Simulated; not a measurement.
A nudged elastic band was laid between two geometries of Cl2F2Hf + H (6 atoms, charge 0, multiplicity 2).

Level of theory: UKS PBE-D4/def2-SVP.

| Property | Result |
| --- | --- |
| movable images | 7 |
| climbing image | yes |
| spring | 5.0 eV/Å² |
| optimiser | quadratic models (default) |
| start path | through a guess of the saddle point |
| force threshold | 0.05 eV/Å |
| iteration limit | 60 |
| end points | relaxed |

Image 0:

```xyz
6
Properties=species:S:1:pos:R:3
Hf -0.049 -0.095 -0.127
Cl -0.174 -0.352 2.205
F 1.779 -0.004 -0.655
F -0.895 1.537 -0.627
Cl -1.097 -1.893 -1.217
H 0.184 0.366 5.474
```

Image 8:

```xyz
6
Properties=species:S:1:pos:R:3
Hf -0.090 -0.257 -0.023
Cl 0.708 -0.130 2.999
F 1.822 -0.360 -0.101
F -1.167 1.018 0.966
Cl -1.215 -1.400 -1.743
H -0.310 0.688 2.954
```

(1) Which bonds break or form, and what moves?

(2) Give the energies along the band, and the barrier.

(3) What is the geometry of the highest image?

(4) What are the harmonic wavenumbers there?

## Answers

(1) Bonds formed: Cl2–H6. Cl2F2Hf + H becomes Cl2F2HHf.

(2) The forces met the threshold. The highest image is number 4 of 0 to 8, 0.63 eV above the first end and 0.18 eV above the last; the last end lies 0.44 eV above the first. A vibrational analysis at the climbing image gives one clearly imaginary mode, 145i cm⁻¹: a first-order saddle point.

| image | path coordinate (Å) | energy (eV) | Cl2–H6 (Å) |
| --- | --- | --- | --- |
| 0 | 0.00 | 0.00 | 3.37 |
| 1 | 0.97 | 0.00 | 3.51 |
| 2 | 1.94 | 0.00 | 3.66 |
| 3 | 2.91 | 0.02 | 2.75 |
| 4 | 3.89 | 0.63 | 1.47 |
| 5 | 4.44 | 0.53 | 1.31 |
| 6 | 4.99 | 0.50 | 1.30 |
| 7 | 5.54 | 0.47 | 1.30 |
| 8 | 6.09 | 0.44 | 1.31 |

(3) 
```xyz
6
Properties=species:S:1:pos:R:3
Hf -0.125 -0.203 0.104
Cl -0.159 -0.335 2.640
F 1.789 -0.156 0.015
F -1.133 1.427 0.064
Cl -1.023 -1.813 -1.363
H 0.397 0.639 3.593
```

(4) 145i, 58, 77, 122, 141, 173, 257, 373, 394, 641, 648, 1176 cm⁻¹.

Time of the run: 4.6 min on 4 threads of Arm Neoverse V1, with other jobs on the host, peak memory 0.19 GiB.
